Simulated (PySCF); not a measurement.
Two species compared at the same levels of theory.

First species: C3H11PSSi.
InChI=1S/C3H11PSSi/c1-4(6)3-5-2/h3H2,1-2,6H3

Second species: C₇H₈FN.
SMILES: `CC[C@@H]1C=C(C#N)[C@H]1F`

Levels: wB97X-D/def2-SVPD for dipole moment, HOMO energy, LUMO energy, HOMO–LUMO gap, static isotropic polarisability and electronic spatial extent ⟨r²⟩ about the centre of nuclear charge; TDDFT wB97X-D/def2-SVPD for lowest singlet excitation; TDA wB97X-D/def2-SVPD for lowest triplet excitation (Tamm–Dancoff); GFN2-xTB for rotational constant A and rotational constant C. Geometries: GFN2-xTB. Each species is one conformer at its optimised geometry, gas phase, non-relativistic unless stated. Electronic properties by PySCF.

The conformers computed, where there is a choice (atom-mapped SMILES and torsion angles):
- `[CH3:1][S:2][CH2:3][P:4]([CH3:5])[SiH3:6]`: C1–S2–C3–P4 62°, S2–C3–P4–C5 168°
- `[CH3:1][CH2:2][C@@H:3]1[CH:4]=[C:5]([C:6]#[N:7])[C@H:8]1[F:9]`: C1–C2–C3–C4 173°

| property | column X | column Y |
| --- | --- | --- |
| dipole moment | 5.29 D | 1.48 D |
| HOMO energy | -10.00 eV | -8.09 eV |
| LUMO energy | -0.06 eV | 1.80 eV |
| HOMO–LUMO gap | 9.94 eV | 9.89 eV |
| lowest singlet excitation | 5.98 eV | 5.38 eV |
| lowest triplet excitation (Tamm–Dancoff) | 3.68 eV | 5.00 eV |
| static isotropic polarisability | 86.2 au | 112.2 au |
| electronic spatial extent ⟨r²⟩ about the centre of nuclear charge | 1408 bohr² | 1337 bohr² |
| rotational constant A | 3.534 GHz | 2.569 GHz |
| rotational constant C | 0.808 GHz | 0.963 GHz |

(1) Which column belongs to which species?

(2) How does each property change from the first species to the second?

Results:

(1) Column X is the second species and column Y the first. The first has 17 atoms and 74 electrons, the second 17 and 66.

(2) dipole moment +3.81 D; HOMO energy -1.91 eV; LUMO energy -1.86 eV; HOMO–LUMO gap +0.05 eV; lowest singlet excitation +0.60 eV; lowest triplet excitation (Tamm–Dancoff) -1.32 eV; static isotropic polarisability -26.0 au; electronic spatial extent ⟨r²⟩ about the centre of nuclear charge +71 bohr²; rotational constant A +0.965 GHz; rotational constant C -0.155 GHz.

On the first: The 8 singlets span 5.38 to 6.93 eV, and their oscillator strengths add up to 0.23. The polarisability is 16.62 Å³ as a volume (1 au = 0.148185 Å³), or 1.52 au for each of the 74 electrons.

On the second: No computed singlet falls in the visible range (750 to 380 nm, 1.65 to 3.26 eV); S1 lies 2.72 eV above its blue end. In atomic units the dipole is 2.08 e·bohr (1 au = 2.5417 D).

Of two timed runs behind this (TDDFT wB97X-D/def2-SVPD; inputs of 17 atoms), the shorter took 44 s of wall time and the longer 60 s, on one thread of Arm Neoverse V1 or Arm Neoverse V2. The hosts were shared with other jobs.
